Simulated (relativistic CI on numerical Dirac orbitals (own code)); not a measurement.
# Electric-dipole lines of Cm⁵⁷⁺

Calculated at this level of theory: Dirac-Coulomb-Breit CI, separate exchange-only KLI orbitals for each configuration, QED by a radiative potential, unscaled Slater integrals (own radial code, finite nucleus).

Configuration list (outside the closed core [Ar] 3d10): 4s2 4p6 4d3, 4s2 4p6 4d2 4f, 4s2 4p5 4d4, 4s 4p6 4d4, 4s 4p6 4d3 4f, 4s2 4p6 4d 4f 5s, 4s2 4p6 4d2 5s, 4s2 4p6 4d2 5p, 4s2 4p6 4d2 5d, 4s2 4p5 4d3 5s, 4s2 4p6 4d 4f2, 4s2 4p6 4f3, 4s 4p6 4d 4f3, 4s2 4p6 4f2 5s, 4s2 4p6 4f2 5p, 4s2 4p6 4d 5s2, 4s2 4p6 4f 5s2, 4s 4p6 4d 4f 5s2, 4s2 4p6 5s2 5p. Double excitations out of closed p, d and f shells are left out; levels of such configurations are missing from the list, as are those of other unlisted configurations, and high levels can miss mixing partners. These lack a partner that the ground configuration has and come out too high: 4s2 4p6 4d2 5d, 4s2 4p5 4d3 5s.

```
λ vac (nm)                     Lower                          Upper   A (s⁻¹)  log gf  S velocity/length
    3.0815    4s2 4p6 4d3 2D_3/2 [1]    4s2 4p6 4d2 4f 4G°_5/2 [69]  6.23e+12    0.73               0.75
    3.0865    4s2 4p6 4d3 4F_5/2 [2]   4s2 4p6 4d2 4f 4G°_7/2 [136]  2.64e+12    0.48               0.75
    3.0901    4s2 4p6 4d3 4F_5/2 [2]   4s2 4p6 4d2 4f 4G°_5/2 [135]  4.12e+12    0.55               0.76
    3.0903    4s2 4p6 4d3 4P_3/2 [3]   4s2 4p6 4d2 4f 2D°_3/2 [139]  3.24e+12    0.27               0.77
    3.1063    4s2 4p6 4d3 4P_1/2 [4]   4s2 4p6 4d2 4f 4D°_1/2 [141]  5.03e+12    0.16               0.78
    3.1142    4s2 4p6 4d3 4P_3/2 [3]   4s2 4p6 4d2 4f 4G°_5/2 [135]  2.52e+12    0.34               0.75
    3.1199    4s2 4p6 4d3 2D_3/2 [1]    4s2 4p6 4d2 4f 2D°_3/2 [63]  4.09e+12    0.38               0.78
    3.1204    4s2 4p6 4d3 2H_9/2 [5]   4s2 4p6 4d2 4f 2H°_9/2 [138]  1.66e+12    0.38               0.73
    3.1210    4s2 4p6 4d3 2G_7/2 [6]   4s2 4p6 4d2 4f 2H°_9/2 [138]  3.10e+12    0.66               0.76
    3.1348    4s2 4p6 4d3 2H_9/2 [5]  4s2 4p6 4d2 4f 2I°_11/2 [137]  5.36e+12    0.98               0.76
    3.1374    4s2 4p6 4d3 2G_7/2 [6]   4s2 4p6 4d2 4f 4G°_7/2 [136]  2.97e+12    0.55               0.75
    3.1540    4s2 4p6 4d3 4F_7/2 [8]   4s2 4p6 4d2 4f 2F°_7/2 [195]  2.35e+12    0.45               0.76
    3.1633    4s2 4p6 4d3 2D_5/2 [7]      4s2 4p5 4d4 2P°_3/2 [153]  2.80e+12    0.23               0.80
    3.1699    4s2 4p6 4d3 2D_5/2 [7]      4s2 4p5 4d4 2D°_5/2 [150]  3.14e+12    0.45               0.75
    3.1789    4s2 4p6 4d3 4F_7/2 [8]   4s2 4p6 4d2 4f 4G°_9/2 [190]  1.78e+12    0.43               0.75
    3.2000    4s2 4p6 4d3 4F_9/2 [9]  4s2 4p6 4d2 4f 4G°_11/2 [191]  2.39e+12    0.64               0.76
    3.2004    4s2 4p6 4d3 2D_5/2 [7]   4s2 4p6 4d2 4f 2G°_7/2 [144]  2.80e+12    0.54               0.79
    3.2064    4s2 4p6 4d3 4F_9/2 [9]   4s2 4p6 4d2 4f 4G°_9/2 [190]  2.25e+12    0.54               0.74
    3.2347   4s2 4p6 4d3 2F_7/2 [15]   4s2 4p6 4d2 4f 2G°_9/2 [198]  3.49e+12    0.74               0.76
    3.2389  4s2 4p6 4d3 2H_11/2 [13]  4s2 4p6 4d2 4f 2I°_13/2 [194]  3.51e+12    0.89               0.76
    3.2398    4s2 4p6 4d3 4F_5/2 [2]   4s2 4p6 4d2 4f 4D°_3/2 [109]  2.04e+12    0.11               0.74
    3.2460    4s2 4p6 4d3 4F_5/2 [2]   4s2 4p6 4d2 4f 2G°_7/2 [107]  1.24e+12    0.19               0.76
    3.2484  4s2 4p6 4d3 2H_11/2 [13]  4s2 4p6 4d2 4f 4G°_11/2 [191]  1.98e+12    0.58               0.74
    3.2872    4s2 4p6 4d3 2H_9/2 [5]   4s2 4p6 4d2 4f 2G°_9/2 [111]  1.71e+12    0.44               0.75
    3.4631  4s2 4p6 4d3 2H_11/2 [13]      4s2 4p5 4d4 2G°_9/2 [179]  2.85e+12    0.71               0.71
    3.4755    4s2 4p6 4d3 4F_9/2 [9]      4s2 4p5 4d4 4D°_7/2 [176]  1.72e+12    0.40               0.71
    3.4851   4s2 4p6 4d3 2F_7/2 [15]      4s2 4p5 4d4 2D°_5/2 [180]  2.44e+12    0.43               0.71
    3.5406    4s2 4p6 4d3 2H_9/2 [5]       4s2 4p5 4d4 2F°_7/2 [92]  1.27e+12    0.28               0.66
    3.6037  4s2 4p6 4d3 2H_11/2 [13]     4s2 4p5 4d4 2H°_11/2 [170]  1.61e+12    0.58               0.69
    3.6119    4s2 4p6 4d3 4F_9/2 [9]   4s2 4p6 4d2 4f 2G°_9/2 [164]  1.00e+12    0.29               0.72
```

Terms are leading LS components. Brackets give the number of a level in order of energy, since labels repeat. The list gives strong lines, with weight on those to low levels, among the lowest 200 of 2172 levels, so that lines to higher ones, which can be the strongest, are missing. Levels whose partners in the same complex of configurations lie outside the list can be far off, and so can their lines. Rates are taken at the computed energies, electric ones in the length gauge. A velocity-to-length ratio far from 1 marks an uncertain rate.

At this charge energies of transitions that change n are usually good to better than 1 %, and those within a shell (Δn = 0) to a few per cent.

LS names give the leading component of a level, which can be under half, so a name can repeat, a term be missing and a line seem to break the LS rules.

Cost: the run behind this took 2.5 s of wall time on one thread of Intel Xeon Platinum 8259CL (Skylake/Cascade Lake). The host was shared with other jobs, which can slow a run.
